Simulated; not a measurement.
Neutral meitnerium, configuration [Rn] 5f14 6d7 7s2 (a chosen configuration; the ground configuration is not known). Method: Dirac Kohn-Sham, LDA (Slater exchange, Perdew-Wang correlation), spin-unpolarised, spherical densities, finite nucleus; open shells are shared between the two j in proportion to 2j + 1; Fermi nuclear charge, rms radius 6.02 fm (estimated from 0.836 A^(1/3) + 0.57 fm); computed with a radial shooting solver on a logarithmic mesh with Libxc functionals.

Radial electron density D(r) = 4 pi r^2 rho(r):

```
   r/bohr * D(r) (the largest magnitude, 219, reaches the edge; | marks zero)
 0.001012 |               *
 0.001382 |                    *
 0.001888 |                           *
 0.002579 |                                  *
 0.003524 |                                         *
 0.004814 |                                              *
 0.006577 |                                               *
 0.008985 |                                            *
  0.01227 |                                        *
  0.01677 |                                         *
  0.02291 |                                                *
  0.03155 |                                                      *
   0.0431 |                                                 *
  0.05888 |                                             *
  0.08044 |                                                    *
   0.1099 |                                                   *
   0.1501 |                                      *
   0.2051 |                                         *
   0.2802 |                                  *
   0.3828 |                 *
    0.523 |                *
   0.7145 |            *
   0.9761 |      *
    1.344 |   *
    1.836 | *
    2.509 |*
    3.427 *
    4.682 *
    6.397 *
    8.739 *
```

D(r) has 5 maxima, at r = 0.00602, 0.0323, 0.0929, 0.220, 0.507 bohr, and minima at 0.0141, 0.0566, 0.160, 0.439 bohr, inside which lie 2.22, 10.58, 30.27, 63.67 electrons.

Run time: the run behind this took 0.27 s of wall time on one thread (processor not recorded).
